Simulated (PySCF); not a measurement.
Metal–ligand bonds in Cd(F)1–Y. Isolated molecules, 0 K electronic values unless said otherwise. One relaxed conformer stands for each flexible species; it need not be the lowest. Multiplicities are imposed; where one is given, others were not computed. Strings in code marks are SMILES.

The LUMO from two functionals at the same geometries (BP86-D3(BJ)/def2-SVP), both in PySCF: PBE-D3(BJ)/def2-TZVP and TPSSh-D3(BJ)/def2-TZVP. 

```csv
species,PBE-D3(BJ)/def2-TZVP (eV),TPSSh-D3(BJ)/def2-TZVP (eV)
Y = Cl,-3.32,-2.77
Y = OH ([Cd(F)(OH)]),-2.90,-2.34
Y = CH3 ([Cd(F)(CH3)]),-1.71,-1.20
Y = N(CH3)2 ([Cd(F)(N(CH3)2)]),-2.34,-1.80
```

Over these rows, drawn at random from the members with no instability flagged (it was tested for open shells, ions and some series alone), PBE minus TPSSh-D3(BJ): mean -0.54 eV, from -0.56 eV to -0.51 eV.
